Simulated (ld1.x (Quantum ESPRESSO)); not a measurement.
Results of a calculation; reference values are marked as such.
# Pseudopotentials across the periodic table

Generated with ld1.x 7.5 (TM, RRKJ, ultrasoft, PAW), atompaw 4.2 or ONCVPSP 4.0.1. The cutoff is in Ry: for ld1.x and atompaw files where the sum of valence levels is converged to 10 mRy in a Bessel basis, for ONCV files where the hardest occupied wave has 1 mHa per electron of residual kinetic energy. The error is the largest all-electron minus pseudo excitation energy over each file’s own test configurations (ionisations up to +4, promotions, holes and added fractions of an electron), all of which were solved. The labels leave out finer settings (local radius, basis sizes, second energies), which also bear on the numbers. Spin-polarised tests are not counted. The rows are a selection from randomly drawn settings: files with unsolved tests, undetermined cutoffs or missed reference levels are left out.

A true bound ghost makes a file unfit for plane-wave use even where its test errors are small: the radial tests pick states by their node count and pass the ghost by.

```tsv
element	potential	cutoff (Ry)	largest error (meV)	bound ghosts
Mo	TM, PBE, fully relativistic, rc 3.15/3.30/2.10 (spd), local p, core correction no, reference 4d5 5s1 5p0	35	-379	none
Tm	TM, Wu–Cohen, scalar-relativistic, rc 1.35/2.30/1.70/1.25 (spdf), local smoothed, core correction no, reference 4f12 5s2 5p6 5d0 6s0 6p0	300	-404	none
Po	TM, LDA (PZ), non-relativistic, rc 2.20/2.25 (sp), local s, core correction yes, reference 6s2 6p3.75	21	-184	d
```

Task: Fill in the row for Cd: ultrasoft, LDA (PZ), scalar-relativistic, rc 2.10/2.70/2.15 (spd), local smoothed, core correction yes, reference 4d10 5s2 5p0.

Result: cutoff 25 Ry, largest error -143 meV, bound ghosts: none.

Task: Fill in the row for Cd: TM semilocal, LDA (PZ), scalar-relativistic, rc 2.30/2.25/1.55/2.25 (spdf), local d, core correction yes, reference 4d10 5s0 5p0.

Result: cutoff 80 Ry, largest error -206 meV, bound ghosts: none.

Cost: 5 timed runs behind this took 1.5 to 2.5 s of wall time each (median 2.2 s), on one thread (processor not recorded).
